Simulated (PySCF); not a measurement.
Identify the unknown among the candidates.

All candidates are C3H11NOSi3.

| technique | computed result |
| --- | --- |
| Triplet | lowest triplet excitation (Tamm–Dancoff): 4.88 eV [TDA CAM-B3LYP/def2-SVPD] |
| Polarisability | 123.8 au [CAM-B3LYP/def2-SVPD] |
| UV, first state | lowest singlet excitation: 5.87 eV (211 nm, f = 0.000) [TDDFT CAM-B3LYP/def2-SVPD] |
| Rotational structure | rotational constants A, B, C: 1.778, 0.711, 0.544 GHz [PBE0-D3(BJ)/def2-SVP] |
| 13C NMR | chemical shifts (computed TMS as zero) by class: 114.1 (1 C), 84.8 (1 C), 5.5 (1 C) ppm [GIAO PBE0/pcSseg-1] |
| Valence photoelectron | vertical ionisation energy: 9.42 eV [ΔSCF CAM-B3LYP/def2-SVPD] |

Gas-phase values; electronic properties from PySCF, density fitting. Levels stand in brackets. The structure is a single PBE0-D3(BJ)/def2-SVP conformer in the gas phase; no vibrational or solvent corrections. NMR values are class means; diastereotopic atoms form classes of their own.

Question: Which candidate is it?
A. `C#C[SiH2]N([SiH3])[SiH2]OC`
B. `CC#C[Si@@H](O)N([SiH3])[SiH3]`
C. `CC[SiH2][Si@@H](C#N)O[SiH3]`

Answer: B. It is `CC#C[Si@@H](O)N([SiH3])[SiH3]`. Numbering: `[CH3:1][C:2]#[C:3][Si@@H:4]([OH:5])[N:6]([SiH3:7])[SiH3:8]`. Its formula, C3H11NOSi3, gives 2 degrees of unsaturation: 0 rings and 2 π bonds in the structure found. 3 carbons fall into 3 classes; from least to most shielded: alkyne carbon [C2] (114.1 ppm), alkyne carbon [C3] (84.8 ppm), propargylic carbon [C1] (5.5 ppm). The first electron is taken from the HOMO, whose largest Löwdin shares are 0.47 on the nitrogen bridging silicon atoms, 0.09 on each of 2 atoms of one kind (SiH3 silicon) and 0.06 on an Si–H hydrogen. The optimised geometry has point group C1 and is an asymmetric top.

The others, at the same levels:
- `C#C[SiH2]N([SiH3])[SiH2]OC` fails: its computed 13C shifts are 103.4 (1 C), 88.3 (1 C), 54.3 (1 C) ppm, static isotropic polarisability is 120.3 au (against 123.8 au) and rotational constant A is 1.460 GHz (against 1.778 GHz).
- `CC[SiH2][Si@@H](C#N)O[SiH3]` fails: its computed 13C shifts are 127.4 (1 C), 12.2 (1 C), 2.0 (1 C) ppm, vertical ionisation energy is 9.99 eV (against 9.42 eV) and lowest triplet excitation (Tamm–Dancoff) is 5.31 eV (against 4.88 eV).

Each candidate is one conformer, not necessarily the lowest. The conformers computed, where there is a choice (atom-mapped SMILES and torsion angles):
- `[CH3:1][C:2]#[C:3][Si@@H:4]([OH:5])[N:6]([SiH3:7])[SiH3:8]`: C3–Si4–N6–Si7 -6°, H–O5–Si4–C3 53°
- `[CH:1]#[C:2][SiH2:3][N:4]([SiH3:5])[SiH2:6][O:7][CH3:8]`: C2–Si3–N4–Si5 122°, Si3–N4–Si6–O7 -20°, N4–Si6–O7–C8 133°
- `[CH3:1][CH2:2][SiH2:3][Si@@H:4]([C:5]#[N:6])[O:7][SiH3:8]`: C1–C2–Si3–Si4 58°, C2–Si3–Si4–C5 39°, Si3–Si4–O7–Si8 -87°

Wall times with 19 atoms in the input: PBE0/pcSseg-1 NMR shielding (3 runs), 72 to 79 s each; PBE0-D3(BJ)/def2-SVP geometry optimisation (2 runs), 5.8 to 12 min each; TDDFT CAM-B3LYP/def2-SVPD (3 runs), 12 to 16 min each. They ran on one thread of Arm Neoverse N1. Each time covers all that its run computed. The hosts were shared, so the times are rough.
